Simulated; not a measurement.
## A barrier at the coupled-cluster level

Start structure (C2H10BN, closed shell), relaxed at PBE0-D4/def2-TZVP:

```xyz
14
angstrom
B 0.3812 1.0455 0.0074
C 0.6246 -0.3415 0.7834
C -0.6132 -1.2206 0.9431
H 1.3869 1.7089 -0.1654
H -0.5345 1.7085 0.4646
H 0.5783 0.1422 -2.0146
N -0.1249 0.6813 -1.5179
H 1.0100 -0.0935 1.7791
H 1.4279 -0.9292 0.3130
H -0.4231 -2.1220 1.5336
H -1.4221 -0.6694 1.4322
H -1.0047 -1.5727 -0.0214
H -0.9800 0.1339 -1.4922
H -0.3065 1.5285 -2.0450
```

The step: C₂H₇B ([BH2][CH2][CH3]) + NH₃ → BNH₄ ([BH2][NH2]) + C₂H₆ (CC); bonds formed: C2–H6; dative contacts that become bonds: B1–N7; bonds broken: B1–C2, H6–N7. Program: an electronic-structure code. Basis: def2-TZVPP and def2-QZVPP. Cores are frozen in the correlated methods. Extrapolation: Hartree–Fock as exp(−7.88 √X), correlation as X^−2.97. Energies below are by CCSD(T) at an estimated basis limit (MP2 extrapolated from triple and quadruple zeta, plus CCSD(T) − MP2 in triple zeta).

Problem. What are the electronic barrier and the energy of the step, from the start structure to the end structure? (To be estimated.)

Solution. The calculation gives: Barrier 1.893 eV; step energy -0.431 eV (downhill); reverse barrier, their difference, 2.324 eV. Barrier and step energy count from the start structure, the reverse barrier from the end structure.

The saddle point: One imaginary mode of 1414i cm⁻¹.
```tsv
pair	start (Å)	saddle (Å)	end (Å)
B1–N7	1.65	1.58	1.39
C2–H6	2.84	1.37	1.09
B1–C2	1.61	1.82	3.55
H6–N7	1.02	1.34	3.34
```

Zero-point energy (harmonic, PBE0-D4): ZPE is 3.470 eV at the start and 3.305 eV at the saddle, so the barrier goes from 1.893 to 1.728 eV.

First-order rate constant out of the start structure at 898 K by transition-state theory, with harmonic vibrational free energies alone and no tunnelling: ΔA‡ = 1.763 eV, so k = (kB T/h) exp(−ΔA‡/kB T) ≈ 10^3 s⁻¹ (an order of magnitude at best: rotation, the number of equivalent paths and anharmonicity are left out).

T1 diagnostic: at most 0.011.

The step is the kind of exchange with an N–H group that builds nitride films in atomic layer and chemical vapour deposition.

Labels in which every atom is bracketed show which atoms are joined, not bond orders.

For scale, one of the runs: CCSD(T)/def2-TZVPP, 264 basis functions, launched by `dft run in.yaml --threads 4 --pin off --events-out ev --progress --plain --max-ram 9574MiB`. The run took 6.4 min on 4 CPU threads of an AMD EPYC (shared host), with 6.8 GiB of host memory at its peak.
